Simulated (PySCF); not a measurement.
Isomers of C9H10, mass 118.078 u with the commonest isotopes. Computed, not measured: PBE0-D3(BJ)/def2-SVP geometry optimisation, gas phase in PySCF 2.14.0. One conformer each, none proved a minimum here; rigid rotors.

Question: Order these by radius of gyration √(Σ m r²/M), largest first.
A. `[CH:1]#[C:2][C:3]#[C:4][C@@H:5]([CH:6]=[CH2:7])[CH2:8][CH3:9]` with C4–C5–C6–C7 -119°, C4–C5–C8–C9 173°
B. `[CH:1]#[C:2]/[CH:3]=[CH:4]\[C:5]([CH:6]=[CH2:7])=[CH:8]/[CH3:9]` with C3–C4–C5–C6 11°, C4–C5–C6–C7 -140°
C. `[CH2:1]=[CH:2]/[CH:3]=[CH:4]/[C:5](=[CH2:6])[C:7]#[C:8][CH3:9]` with C1–C2–C3–C4 180°, C3–C4–C5–C6 180°
D. `CC#C[C@@]12[C@H]3C[C@@H]1[C@@H]2C3`
E. `[CH2:1]=[CH:2][c:3]1[cH:4][cH:5][cH:6][cH:7][c:8]1[CH3:9]` with C1–C2–C3–C4 25° (2-methylstyrene)
F. `[CH:1]#[C:2][C:3]#[C:4][CH2:5][C:6](=[CH2:7])[CH2:8][CH3:9]` with C4–C5–C6–C7 130°, C5–C6–C8–C9 -57°

Answer: A (2.695 Å), C (2.643 Å), F (2.616 Å), B (2.355 Å), D (2.286 Å), E (2.111 Å).

Question: Order these by rotational constant C, largest first.
A. `[CH:1]#[C:2][C:3]#[C:4][C@@H:5]([CH:6]=[CH2:7])[CH2:8][CH3:9]` with C4–C5–C6–C7 -119°, C4–C5–C8–C9 173°
B. `[CH2:1]=[CH:2]/[CH:3]=[CH:4]/[C:5](=[CH2:6])[C:7]#[C:8][CH3:9]` with C1–C2–C3–C4 180°, C3–C4–C5–C6 180°
C. `CC#C[C@@]12[C@H]3C[C@@H]1[C@@H]2C3`
D. `[CH2:1]=[CH:2][c:3]1[cH:4][cH:5][cH:6][cH:7][c:8]1[CH3:9]` with C1–C2–C3–C4 25° (2-methylstyrene)
E. `[CH:1]#[C:2]/[CH:3]=[CH:4]\[C:5]([CH:6]=[CH2:7])=[CH:8]/[CH3:9]` with C3–C4–C5–C6 11°, C4–C5–C6–C7 -140°
F. `[CH2:1]=[C:2]([CH3:3])/[CH:4]=[CH:5]/[C:6]1=[CH:7][C:8]1=[CH2:9]` with C1–C2–C4–C5 180°, C4–C5–C6–C7 180°
G. `[CH:1]#[C:2][C:3]#[C:4][CH2:5][C:6](=[CH2:7])[CH2:8][CH3:9]` with C4–C5–C6–C7 130°, C5–C6–C8–C9 -57°

Answer: D (966.8 MHz), C (890.2 MHz), E (781.3 MHz), G (658.0 MHz), F (633.0 MHz), B (613.9 MHz), A (599.1 MHz).

Question: Order these by out-of-plane moment Σ m c² = (Ia + Ib − Ic)/2, smallest first.
A. `[CH:1]#[C:2][C:3]#[C:4][CH2:5][C:6](=[CH2:7])[CH2:8][CH3:9]` with C4–C5–C6–C7 130°, C5–C6–C8–C9 -57°
B. `[CH2:1]=[CH:2][c:3]1[cH:4][cH:5][cH:6][cH:7][c:8]1[CH3:9]` with C1–C2–C3–C4 25° (2-methylstyrene)
C. `[CH:1]#[C:2]/[CH:3]=[CH:4]\[C:5]([CH:6]=[CH2:7])=[CH:8]/[CH3:9]` with C3–C4–C5–C6 11°, C4–C5–C6–C7 -140°
D. `[CH2:1]=[C:2]([CH3:3])/[CH:4]=[CH:5]/[C:6]1=[CH:7][C:8]1=[CH2:9]` with C1–C2–C4–C5 180°, C4–C5–C6–C7 180°
E. `Cc1ccc2c(c1)CC2`
F. `CC#C[C@@]12[C@H]3C[C@@H]1[C@@H]2C3`
G. `[CH:1]#[C:2][C:3]#[C:4][C@@H:5]([CH:6]=[CH2:7])[CH2:8][CH3:9]` with C4–C5–C6–C7 -119°, C4–C5–C8–C9 173°

Answer: D (1.58 u·Å²), B (3.63 u·Å²), E (4.81 u·Å²), C (7.89 u·Å²), G (14.12 u·Å²), A (40.20 u·Å²), F (49.50 u·Å²).

| SMILES | point group | Ia (u·Å²) | Ib (u·Å²) | Ic (u·Å²) | κ | μa (D) | μb (D) | μc (D) |
| --- | --- | --- | --- | --- | --- | --- | --- | --- |
| C#CC#C[C@@H](C=C)CC | C1 | 163.51 | 708.29 | 843.57 | -0.91 | 1.21 | 0.20 | 0.04 |
| CC#C[C@@]12[C@H]3C[C@@H]1[C@@H]2C3 | – | 116.71 | 550.03 | 567.74 | -0.98 | 0.24 | 0.00 | 0.02 |
| C#C/C=C\C(C=C)=C/C | C1 | 197.71 | 464.93 | 646.86 | -0.66 | 1.17 | 0.20 | 0.05 |
| C=Cc1ccccc1C | C1 | 201.54 | 328.45 | 522.74 | -0.26 | 0.07 | 0.41 | 0.01 |
| C#CC#CCC(=C)CC | C1 | 168.40 | 680.07 | 768.06 | -0.93 | 0.85 | 0.26 | 0.24 |
| C=C(C)/C=C/C1=CC1=C | Cs | 128.56 | 672.96 | 798.36 | -0.93 | 2.13 | 1.60 | 0.00 |
| Cc1ccc2c(c1)CC2 | – | 128.59 | 395.76 | 514.73 | -0.80 | 0.08 | 0.22 | 0.05 |
| C=C/C=C/C(=C)C#CC | – | 248.14 | 578.23 | 823.19 | -0.63 | 0.46 | 0.67 | 0.00 |

Cost: 8 timed runs behind this (PBE0-D3(BJ)/def2-SVP geometry optimisation; inputs of 19 atoms) took 57 s to 7 min of wall time each (median 2 min), on one thread of Arm Neoverse N1 or Arm Neoverse V1 (where recorded). Some hosts were shared with other jobs.
